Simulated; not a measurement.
Counterpoise correction, worked out

The pair of Cl⁻ (SMILES [Cl-], atom 1) and C$_{2}$H$_{4}$O (SMILES CC=O, atoms 2–8), both closed shells, in one local arrangement (a lower one may exist), relaxed at PBE0-D4/def2-TZVPD:

Cl1  (0.112, -0.910, -2.804)
C2  (-0.514, 0.509, 0.243)
C3  (0.651, -0.327, 0.641)
O4  (1.322, -0.146, 1.634)
H5  (-0.417, 0.734, -0.827)
H6  (-0.609, 1.393, 0.875)
H7  (-1.417, -0.108, 0.308)
H8  (0.873, -1.145, -0.070)
(Å)

Computed with an electronic-structure code (basis: def2-TZVPPD); correlated methods freeze the cores.

CCSD(T) total energies in eV:

| system | geometry | basis functions | energy |
| --- | --- | --- | --- |
| pair | pair | all | -16691.65044 |
| Cl⁻ | as in the pair | all (partner as ghosts) | -12511.64351 |
| C$_{2}$H$_{4}$O | as in the pair | all (partner as ghosts) | -4179.48720 |
| Cl⁻ | as in the pair | its own | -12511.60949 |
| C$_{2}$H$_{4}$O | as in the pair | its own | -4179.48428 |
| Cl⁻ | free (PBE0-D4 minimum) | its own | -12511.60949 |
| C$_{2}$H$_{4}$O | free (PBE0-D4 minimum) | its own | -4179.50082 |

Problem. Work out the interaction energy with and without the counterpoise correction, the superposition error, and the binding energy from the relaxed fragments.

Solution. Without correction: -16691.65044 − (-12511.60949) − (-4179.48428) = -0.55667 eV.
With correction (each fragment in the whole basis): -16691.65044 − (-12511.64351) − (-4179.48720) = -0.51973 eV = -11.99 kcal/mol.
The superposition error is the difference, 0.03694 eV, 7 % of the uncorrected value: each fragment borrows its partner's functions.
Deformation from the free shapes: 0.00000 eV for Cl⁻ and 0.01654 eV for C$_{2}$H$_{4}$O.
Binding energy from relaxed fragments: -0.51973 + 0.00000 + 0.01654 = -0.50319 eV = -11.60 kcal/mol (electronic, without zero-point energy; negative means bound). For comparison, the corrected interaction energy by CCSD(T) at an estimated basis limit (MP2 extrapolated from triple and quadruple zeta, plus CCSD(T) − MP2 in triple zeta) is -0.556 eV; triple zeta with the correction binds less.

T1 diagnostic: at most 0.015.

For scale, one of the runs: CCSD(T)/def2-TZVPPD, 233 basis functions, launched by `dft run in.yaml --threads 4 --pin off --events-out ev --progress --plain --max-ram 9574MiB`. Time: 74 s of wall clock on 4 CPU threads of an Arm Neoverse V1; the host was shared. Peak host memory: 4.2 GiB.
